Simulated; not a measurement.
A set of 12 reactions (silylene extrusion), with CCSD(T)/CBS values in kJ/mol:

```
                                                        reaction     ΔE
                               `C=C[SiH](C)F` → `C[Si]F` + `C=C`  204.2
                                 `CC[SiH](N)F` → H–F + `CC[Si]N`  316.4
                `O[Si](O)(F)[SiH2]Cl` → `O[SiH](O)F` + `[SiH]Cl`  180.6
                `C[SiH2]C(=O)[SiH3]` → `CC(=O)[SiH3]` + `[SiH2]`  230.0
`C[Si](C)(C)[CH2][Ga]([F])[F]` → `C[CH2][Ga]([F])[F]` + `C[Si]C`  305.3
              `C=C[SiH2][NH][GeH3]` → `C=C[NH][GeH3]` + `[SiH2]`  337.5
                  `F[SiH](Cl)[SiH2]Cl` → `Cl[SiH2]Cl` + `F[SiH]`  198.7
                                 `BS[SiH2]OC` → `BS` + `CO[SiH]`  241.1
                              `C=C[SiH](C)F` → `C=CC` + `F[SiH]`  250.9
                `CN(C)[Si](O)(O)N(C)C` → `CN(C)[Si]N(C)C` + `OO`  706.3
                                 `B[SiH](C)OC` → BH₃ + `CO[Si]C`  159.4
              `C[Si](Cl)(Cl)[GeH3]` → `Cl[Si]Cl` + `[CH3][GeH3]`  187.4
```

Program: an electronic-structure code. Geometries: PBE0-D4/def2-TZVP. ΔE: electronic, gas phase. CCSD(T)/CBS adds triple-zeta CCSD(T) − MP2 to the extrapolated MP2 energy (def2 sets, frozen cores). This one scheme is used for every species. DFT in def2-TZVPP. B3LYP here is the variant with VWN-RPA as its local correlation; programs differ in this. For Ga, Ge outer-core shells are correlated without core-valence functions, which leaves a few kJ/mol of doubt a bond. Scalar relativity is left out up to krypton. One conformer a species, not always the lowest.

Task: Give the mean, mean absolute and largest difference (level minus CCSD(T)/CBS, kJ/mol) for: r2SCAN-D4, B3LYP-D4, ωB97X-V, ωB97M-V, PBE, B3LYP, HF/def2-TZVPP, MP2/def2-TZVPP, CCSD/def2-TZVPP, CCSD(T)/def2-TZVPP, HF/def2-QZVPP, SCS-MP2/def2-QZVPP, HF/CBS(def2), MP2/CBS(def2). (An estimate is asked.)

Result: the program gave:
```csv
level,mean,mean absolute,largest
r2SCAN-D4,14.4,14.9,22.7
B3LYP-D4,-9.0,9.0,-23.7
ωB97X-V,7.4,8.2,15.7
ωB97M-V,-7.6,7.8,-11.5
PBE,-18.2,18.3,-70.0
B3LYP,-24.6,24.6,-41.0
HF/def2-TZVPP,-10.3,19.4,31.8
MP2/def2-TZVPP,10.8,10.8,21.9
CCSD/def2-TZVPP,-7.9,7.9,-13.4
CCSD(T)/def2-TZVPP,-6.6,6.6,-10.5
HF/def2-QZVPP,-10.1,19.8,34.4
SCS-MP2/def2-QZVPP,3.6,4.4,11.7
HF/CBS(def2),-10.0,19.8,34.7
MP2/CBS(def2),17.4,17.4,32.3
```

The largest T1 diagnostic in the set is 0.015, for `CO[SiH]` (customary mark 0.02).

CCSD(T)/CBS is a level of theory with its own doubt, and the functionals carry their triple-zeta basis error, so these figures describe this set and don't rank the functionals.

Wall-clock times of runs on species here (2 to 23 atoms): PBE0-D4/def2-TZVPP single point (33 runs), 0.15 to 15 s each on 2 to 4 threads, plus one NVIDIA H100 GPU for 4 of the runs; wB97X-V/def2-TZVPP single point (33 runs), 0.4 to 16 s each on 2 to 4 threads, plus one NVIDIA H100 GPU for 4 of the runs; PBE0-D4/def2-TZVP relaxation (33 runs), 0.76 s to 1.8 min each on 2 to 4 threads, plus one NVIDIA H100 GPU for 4 of the runs; PBE0-D4/def2-TZVP vibrational analysis (29 runs), 0.9 s to 5.7 min each on 2 to 4 threads, plus one NVIDIA H100 GPU for one of the runs. They ran on various AMD EPYC, Arm Neoverse and Intel Xeon processors (where recorded). Some hosts and some GPUs were shared, so the times are rough. The program was a development build.
